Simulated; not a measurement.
Values are calculated unless marked as measured or tabulated.
All-electron atom: Am I in [Rn] 5f7 7s2 (the NIST ground configuration). Code: a radial shooting solver on a logarithmic mesh with Libxc functionals. Model: Dirac Kohn-Sham, PBEsol, spin-unpolarised, spherical densities, finite nucleus; open shells fill j = l - 1/2 first; Fermi nuclear charge, rms radius 5.9048 fm.

Normalised radial functions P(r) = r R(r) (large component), r in bohr:

r,6s1/2,6p3/2
0.0031,0.1272,0.0099
0.00427,0.1356,0.0170
0.00588,0.1327,0.0286
0.008162,0.1100,0.0472
0.01124,0.0609,0.0736
0.01548,-0.0175,0.1072
0.02132,-0.1135,0.1416
0.02936,-0.1904,0.1593
0.04075,-0.1850,0.1297
0.05612,-0.0466,0.0285
0.07729,0.1761,-0.1235
0.1064,0.2827,-0.2179
0.1466,0.0674,-0.1104
0.2035,-0.3221,0.1784
0.2802,-0.3064,0.2974
0.3859,0.2490,-0.0111
0.5314,0.5652,-0.4155
0.7318,0.0061,-0.2966
1.008,-0.8165,0.3314
1.399,-0.9943,0.8263
1.927,-0.5916,0.7891
2.653,-0.1962,0.4530
3.654,-0.0346,0.1646
5.032,-0.0028,0.0356
6.985,-0.0001,0.0036
9.619,0.0000,0.0002
13.25,0.0000,0.0000

6s1/2: eigenvalue -50.224 eV, 5 radial nodes at r = 0.0145, 0.0602, 0.155, 0.340, 0.733 bohr, <r> = 1.39 bohr, 90 % of the charge inside 1.98 bohr. 6p3/2: eigenvalue -20.268 eV, 4 radial nodes at r = 0.0598, 0.168, 0.383, 0.863 bohr, <r> = 1.83 bohr, 90 % of the charge inside 2.67 bohr.

Timing: the run behind this needed 0.28 s (wall time) on one thread (processor not recorded).
